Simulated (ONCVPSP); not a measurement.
## Building the ONCV potential for Pd (PBE, scalar-relativistic).

ONCVPSP 4.0.1 input, shortened (lines: element, Z, core and valence counts, functional; n l f; lmax; l rc ep ncon nbas qcut; lloc lpopt rc5 dvloc0; l nproj debl; icmod fcfact rcfact), PBE, scalar-relativistic:

```
  Pd 46.00    8    1        4      upf
    1    0    2.00
    2    0    2.00
    2    1    6.00
    3    0    2.00
    3    1    6.00
    3    2   10.00
    4    0    2.00
    4    1    6.00
    4    2    9.75
    2
    0    1.30    0.05    5    8    5.50
    1    1.45    0.16    5   10    6.50
    2    1.55    0.00    4    8    9.70
    4    5    1.25    6.00
    0    2    1.70
    1    3    2.70
    2    1    2.40
    3    4.25    1.30
```

Question: Is a potential produced?

Answer: No. ONCVPSP 4.0.1 stopped with "optimize: ERROR ps0norm > uunorm, code will stop": the continuity conditions at rc already need more norm inside rc than the all-electron wave has, so norm conservation cannot be met. It happened in the s channel.

Time and hardware: the ONCVPSP run behind this lasted 0.39 s of wall time on one thread (processor not recorded).
